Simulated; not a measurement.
Abstraction of Cl: NbCl5 + C2H6Ga → NbCl4 + C2H6ClGa

Species: NbCl5 `[Cl][Nb]([Cl])([Cl])([Cl])[Cl]`, singlet; C2H6Ga `C[CH2][GaH]`, doublet; NbCl4 `[Cl][Nb]([Cl])([Cl])[Cl]`, doublet; C2H6ClGa `C[CH2][GaH][Cl]`, singlet. A radical takes Cl: the energy is the difference in strength between the Nb–Cl bond broken and the Ga–Cl bond made.

Shapes, held fixed at every level: PBE0-D4/def2-TZVP. Flexible molecules stand in one conformer, not always the lowest. Programs: an electronic-structure code. The zero-point and thermal change to 298 K, harmonic and unscaled (PBE0-D4/def2-TZVP), is +3.9 kJ/mol.

```tsv
level	kind	ΔH(298 K) (kJ/mol)	less CCSD(T)/def2-TZVPP	core time (sum over the molecules)
MP2/def2-SVP	perturbation theory	-134.2	+43.9	–
HF/def2-SVP	Hartree–Fock	-286.0	-107.9	–
SPW92/def2-TZVPP	LDA	-112.7	+65.4	53 s
r2SCAN-D4/def2-TZVPP	meta-GGA	-142.5	+35.6	3.3 min
B3LYP-D4/def2-TZVPP	global hybrid	-164.3	+13.8	3.5 min
BHLYP-D4/def2-TZVPP	global hybrid	-213.9	-35.8	2.7 min
wB97M-V/def2-TZVPP	range-separated hybrid	-187.3	-9.2	7.9 min
CCSD(T)/def2-TZVPP	coupled cluster or CI	-178.1	0.0	22 min
```

The highest level, CCSD(T)/def2-TZVPP, gives ΔH(298 K) = -178.1 kJ/mol; the levels span -286.0 to -112.7. The column of differences is taken from that level and isn't an error. No measured value is set beside it here. Open shells run unrestricted. For atoms past krypton def2 sets carry core potentials with scalar relativity. Relativity is left out for Ga. Outer-core shells of Ga, Nb are correlated, in sets that cover them unevenly. Core time is wall time times threads, on shared x86 and Arm servers, and rough.

Run times: 32 timed runs behind this (inputs of 5 to 10 atoms) took 0.75 s to 3.9 min of wall time each (median 12 s), on 2 to 4 threads of AMD EPYC 7R13 or Intel Xeon Platinum 8581C (where recorded), plus one NVIDIA H100 GPU for 6 of the runs. Some hosts and some GPUs were shared, and the program was a development build.
